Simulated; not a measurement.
Results at the PBE0-D4/def2-TZVP geometry: HOMO energy (PBE0/def2-TZVPP) -7.47 eV; size of the dipole moment (PBE/def2-TZVPP) 1.36 D; HOMO energy (ωB97M-V/def2-TZVPP) -9.90 eV.

**Question.** Which molecule gave them?
A. `O/C=C\I`
B. `[Cl][Al]1[CH]=[CH]1`
C. `FC1NCN1`
D. `[SiH3]/N=[C]1/[CH2][GeH2]1`

**Answer.** C. The others give `[SiH3]/N=[C]1/[CH2][GeH2]1`: -6.18, 1.20, -8.27; `O/C=C\I`: -6.69, 0.52, -8.81; `[Cl][Al]1[CH]=[CH]1`: -6.81, 0.31, -8.97.

Wall-clock times of runs on species here: PBE0-D4/def2-TZVP vibrational analysis (2 runs), 74 s to 1.9 min each. They ran on 2 threads of Arm Neoverse V1. Shared hosts; development build.
